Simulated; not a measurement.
Worked example: the enthalpy of BBrCl2 + CBr2ClF → BCl3 + CBr3F

Species: BBrCl2 (bromodichloroborane) `ClB(Cl)Br`, singlet; CBr2ClF (dibromochlorofluoromethane) `FC(Cl)(Br)Br`, singlet; BCl3 (boron trichloride) `ClB(Cl)Cl`, singlet; CBr3F (tribromofluoromethane) `FC(Br)(Br)Br`, singlet. The partners trade Br for Cl: B–Br and C–Cl bonds give way to B–Cl and C–Br.

Shapes, held fixed at every level: PBE0-D4/def2-TZVP. Programs: an electronic-structure code. The zero-point and thermal terms to 298 K, harmonic and unscaled (PBE0-D4/def2-TZVP), stand in the table.

At SPW92/def2-TZVPP; 1 Eh = 2625.50 kJ/mol:

```
species   energy (Eh)  H(298 K) − E (kJ/mol)  tabulated ΔfH (kJ/mol)
 BBrCl2  -3512.759234                   33.3                  -336.8
CBr2ClF  -5736.953833                   44.0                  -187.4
   BCl3  -1400.894609                   34.3                  -403.0
  CBr3F  -7848.822108                   43.1                  -132.3
```

Problem. Work out the reaction enthalpy at 298 K from the calculation and from the table of heats.

Solution. 
1. Electronic: (-1400.894609) + (-7848.822108) − [(-3512.759234) + (-5736.953833)] = -0.003650 Eh = -9.6 kJ/mol.
2. Zero-point and thermal: (34.3) + (43.1) − [(33.3) + (44.0)] = +0.1 kJ/mol.
3. Computed ΔH = -9.5 kJ/mol.
4. From the heats of formation (Active Thermochemical Tables, NIST-JANAF tables): (-403.0) + (-132.3) − [(-336.8) + (-187.4)] = -11.1 kJ/mol.
5. Computed less tabulated: +1.6 kJ/mol. Tabulated heats carry uncertainties of their own. The tabulated values of BBrCl2, BCl3 are in doubt (older tables, estimates, or at odds with other calculations) and kept here.

Relativity is left out for Br.

Time and hardware: 8 timed runs behind this (inputs of 4 to 5 atoms) needed 0.85 s to 2 min of wall time each (median 8.6 s), on 2 to 4 threads of Arm Neoverse V1 or Arm Neoverse V2 (where recorded). Launch command of the longest: `dft run in.yaml --threads 4 --pin off --events-out ev --progress --plain --max-ram 10444MiB`. Some hosts were shared, and the program was a development build.
